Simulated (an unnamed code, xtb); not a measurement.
## H3KOSi: which of two structures lies lower

Structure X: `O[SiH2][K]`, a singlet. Structure Y: a singlet given by its coordinates. Both are isolated molecules in the gas phase, relaxed with PBE0-D4/def2-TZVP; the shapes shown needn't be the lowest conformers.

X (Å):

```yaml
atoms:
  - { symbol: K, position_ang: [-1.1051, 3.0056, 0.5660] }
  - { symbol: O, position_ang: [-1.1803, -0.2519, 3.4601] }
  - { symbol: Si, position_ang: [-0.7343, 0.0906, 1.8554] }
  - { symbol: H, position_ang: [-1.8623, 0.3353, 3.7806] }
  - { symbol: H, position_ang: [-1.3114, -1.0437, 1.0266] }
  - { symbol: H, position_ang: [0.7208, -0.3250, 1.8385] }
```

Y (Å):

```xyz
6

K    -0.3646    0.7751   -2.1493
O    -0.7751   -0.7036   -0.1676
Si    0.9324   -0.4846    0.2754
H     0.8228   -0.0987    1.7437
H    -1.2711   -1.2643    0.4314
H     1.3799   -1.9223    0.4982
```

Close contacts (Å): K1–O2 2.51, K1–Si3 3.02, O2–Si3 1.78, O2–H5 0.96, Si3–H4 1.52, Si3–H6 1.52.

Energies in hartree; the thermal terms are from PBE0-D4/def2-TZVP harmonic frequencies (ideal gas, rigid rotor, one conformer each, 298.15 K, 1 atm) and include the zero-point energy:

|  | X | Y |
| --- | --- | --- |
| E, CCSD(T)/def2-TZVPP | −965.345657 | −965.360094 |
| zero-point energy | 0.029070 | 0.029413 |
| H(298 K) − E | 0.035846 | 0.035595 |
| G(298 K) − E | −0.001296 | 0.000842 |

Task: Work out ΔE, ΔE₀, ΔH and ΔG for X → Y in kJ/mol (1 Eh = 2625.50 kJ/mol) and the equilibrium ratio [Y]/[X].

Result: 1. ΔE = −965.360094 − (−965.345657) = −0.014437 Eh = −37.90 kJ/mol.
2. ΔE₀ = ΔE + ΔZPE = −0.014437 + (+0.000343) Eh = −37.00 kJ/mol.
3. ΔH = ΔE + (−0.000251) Eh = −38.56 kJ/mol.
4. ΔG = ΔE + (+0.002138) Eh = −32.29 kJ/mol, so ΔS = (ΔH − ΔG)/T = −21.0 J/(mol K).
5. kT = 0.9442 mEh, so K = [Y]/[X] = exp(−ΔG/kT) = exp(+13.03) ≈ 4.5 × 10^5.

Structure Y is favoured at this temperature. An error of 4 kJ/mol in ΔG would change K by a factor of 5. Mirror images and further conformers aren't counted.

Other levels gave ΔE = −33.2 (PBE0-D4/def2-TZVP); −33.0 (HF/def2-TZVPP); −38.2 (MP2/def2-TZVPP) kJ/mol. The correlated steps freeze 11 core orbitals; the last core shell of K is correlated, in a basis made for valence electrons. Programs: unnamed code.
